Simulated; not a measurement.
`CO[As]([SiH3])OC` + `BC` → `CO[AsH][SiH3]` + `BCOC`  (redistribution)

Calculated with an electronic-structure code (gas phase, PBE0-D4/def2-TZVP geometries, no zero-point term in ΔE). CBS: MP2 limit from def2 TZ/QZ plus the TZ coupled-cluster correction, frozen cores. This one scheme is used for every species. DFT in def2-TZVPP. HSE06 is defined as in plane-wave codes. For As outer-core shells are correlated without core-valence functions, which leaves a few kJ/mol of doubt a bond. Scalar relativity is left out up to krypton. Each species was taken in one conformer, which may not be the lowest.

Is it downhill or uphill in electronic energy at CCSD(T)/CBS, and by how much? (Estimate.)

The calculation gave: Uphill: ΔE = +95.3 kJ/mol.

What do these levels give: HSE06-D4, CAM-B3LYP-D4, B2PLYP, CCSD/def2-SVP, CCSD/def2-TZVPP, CCSD(T)/def2-TZVPP? (Estimate.)

Computed: HSE06-D4 87.9, CAM-B3LYP-D4 92.2, B2PLYP 95.1, CCSD/def2-SVP 75.7, CCSD/def2-TZVPP 90.1, CCSD(T)/def2-TZVPP 93.9 kJ/mol.

Largest T1 diagnostic among the species: 0.013.

In def2-TZVPP, CCSD(T) changes the Hartree–Fock value by +13.8 kJ/mol (the triples alone add +3.7 kJ/mol) and MP2 changes it by +21.5 kJ/mol. Leaving LDA and LC-ωPBE aside and taking each functional with its dispersion term where it has one, the values, not all of them listed here, spread over 11.7 kJ/mol, from HSE06-D4 to BLYP-D4. LDA lies −6.3 kJ/mol from PBE without D4.

Wall times of runs on species here (7 to 15 atoms): CCSD(T)/def2-SVP single point (4 runs), 0.81 to 20 s each on 2 threads, plus one NVIDIA H100 GPU for one of the runs; PBE0-D4/def2-TZVP vibrational analysis (4 runs), 38 s to 13 min each on 2 threads, plus one NVIDIA H100 GPU for one of the runs. They ran on AMD EPYC 7R13 or Arm Neoverse V1 (where recorded). Some hosts and some GPUs were shared, so the times are rough. The program was a development build.
